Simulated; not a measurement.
A nudged elastic band was laid between two geometries of H₃NOSiZn (7 atoms, charge 0, multiplicity 1).

All numbers below come from RKS PBE0-D4/def2-SVP.

```json
{"movable images": "7", "climbing image": "yes", "spring": "5.0 eV/Å²", "optimiser": "quadratic models (default)", "start path": "through a guess of the saddle point", "force threshold": "0.05 eV/Å", "iteration limit": "60", "end points": "relaxed"}
```

First end point:

```xyz
7
Properties=species:S:1:pos:R:3
N -0.447 0.964 -0.295
Si 0.807 -0.047 0.179
O 0.688 -1.567 0.412
Zn -1.288 -2.750 0.218
H -0.356 1.963 -0.441
H -1.384 0.606 -0.456
H 2.040 0.763 0.336
```

Last end point:

```xyz
7
Properties=species:S:1:pos:R:3
N 0.053 0.949 -0.126
Si 1.534 -0.662 -0.571
O 0.602 -1.809 -0.088
Zn -1.448 -2.056 0.847
H -0.723 0.414 0.289
H -0.308 1.441 -0.945
H 0.351 1.655 0.549
```

Which bonds break or form, and what moves?

Bonds broken: Si2–H7. Bonds formed: N1–H7.

What energy profile does the band end with?

The run converged. The highest image is number 5 of 0 to 8, 2.72 eV above the first end and 2.27 eV above the last; the last end lies 0.45 eV above the first. The profile has 2 maxima (images 2, 5) with wells between them (image 3): this band takes more than one step, which may be the mechanism or a detour left from its start path. Neighbouring images differ by up to 2.6 eV, so the band resolves the path poorly. A vibrational analysis at the climbing image gives one clearly imaginary mode, 1543i cm⁻¹: a first-order saddle point. The orbitals stay closed-shell, which can raise the energy where a bond breaks towards radicals; this wasn't checked here.

```
image  path coordinate (Å)  energy (eV)  Si2–H7 (Å)  N1–H7 (Å)
    0                 0.00         0.00        1.48       2.57
    1                 1.27         0.17        1.48       2.59
    2                 2.54         0.53        1.48       2.64
    3                 3.81         0.00        1.48       2.57
    4                 5.08         0.08        1.47       2.46
    5                 6.36         2.72        1.65       1.47
    6                 7.17         0.63        2.45       1.03
    7                 7.99         0.47        2.76       1.02
    8                 8.80         0.45        2.83       1.02
```

What is the geometry of the highest image?


```xyz
7
Properties=species:S:1:pos:R:3:forces:R:3
N -0.224 1.002 -0.353 0.00 0.00 0.00
Si 0.938 -0.434 -0.535 0.00 0.00 0.00
O 0.233 -1.769 -0.097 0.00 0.00 0.00
Zn -0.756 -2.687 1.483 0.00 0.00 0.00
H -1.181 1.017 0.022 0.00 0.00 0.00
H -0.025 1.843 -0.898 0.00 0.00 0.00
H 1.076 0.961 0.332 0.00 0.00 0.00
```

Time of the run: 8 min on 2 threads of Arm Neoverse V2, with other jobs on the host, peak memory 0.21 GiB.
